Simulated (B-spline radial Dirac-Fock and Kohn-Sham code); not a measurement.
Model: Dirac-Fock energy differences between relaxed states, corrected for Breit and QED terms. Program: an atomic code on a B-spline grid. Free neutral atoms.

Problem. Order these X-ray lines by photon energy, lowest first.
A. Pa Lβ7
B. As Kα1
C. Np Lβ4
D. Os Lβ7
E. Hg Lγ1
F. Cu Kβ3

Solution. F (8900.3 eV), B (10542.4 eV), D (10779.5 eV), E (13827.7 eV), A (16417.7 eV), C (17060.6 eV).

Values without a named source are computed, but for edge energies of neutral atoms, which are taken from tables.
